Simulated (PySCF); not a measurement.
# Radial density of Am⁺ (americium, charge +1)

wB97X-V, [Rn] 5f7 7s1, high-spin 9S determinant. All numbers are calculated (PySCF 2.14, scalar relativity by spin-free X2C-1e, in cc-pVDZ-X2C (9s8p6d4f1g, 100 functions)).

```json
{"r (bohr)": "0.0110", "4πr²ρ (e/bohr)": "133.9", "4πr²(ρα − ρβ)": "0.0018"}
{"r (bohr)": "0.0185", "4πr²ρ (e/bohr)": "123.0", "4πr²(ρα − ρβ)": "0.0032"}
{"r (bohr)": "0.0311", "4πr²ρ (e/bohr)": "174.7", "4πr²(ρα − ρβ)": "0.0080"}
{"r (bohr)": "0.0524", "4πr²ρ (e/bohr)": "170.4", "4πr²(ρα − ρβ)": "0.0045"}
{"r (bohr)": "0.0881", "4πr²ρ (e/bohr)": "161.9", "4πr²(ρα − ρβ)": "0.1377"}
{"r (bohr)": "0.148", "4πr²ρ (e/bohr)": "150.4", "4πr²(ρα − ρβ)": "0.8632"}
{"r (bohr)": "0.249", "4πr²ρ (e/bohr)": "128.4", "4πr²(ρα − ρβ)": "1.4209"}
{"r (bohr)": "0.419", "4πr²ρ (e/bohr)": "70.20", "4πr²(ρα − ρβ)": "0.0331"}
{"r (bohr)": "0.705", "4πr²ρ (e/bohr)": "40.83", "4πr²(ρα − ρβ)": "4.2451"}
{"r (bohr)": "1.19", "4πr²ρ (e/bohr)": "16.97", "4πr²(ρα − ρβ)": "5.6532"}
{"r (bohr)": "1.99", "4πr²ρ (e/bohr)": "5.531", "4πr²(ρα − ρβ)": "1.5180"}
{"r (bohr)": "3.35", "4πr²ρ (e/bohr)": "0.7109", "4πr²(ρα − ρβ)": "0.4740"}
{"r (bohr)": "5.64", "4πr²ρ (e/bohr)": "0.1022", "4πr²(ρα − ρβ)": "0.1005"}
{"r (bohr)": "9.49", "4πr²ρ (e/bohr)": "0.0003331", "4πr²(ρα − ρβ)": "0.0003"}
```

Densities and radii are taken from the X2C orbitals without a picture-change correction, which distorts them close to the nucleus.

Spin-orbit coupling, which splits the p, d and f shells strongly at this Z, is absent.
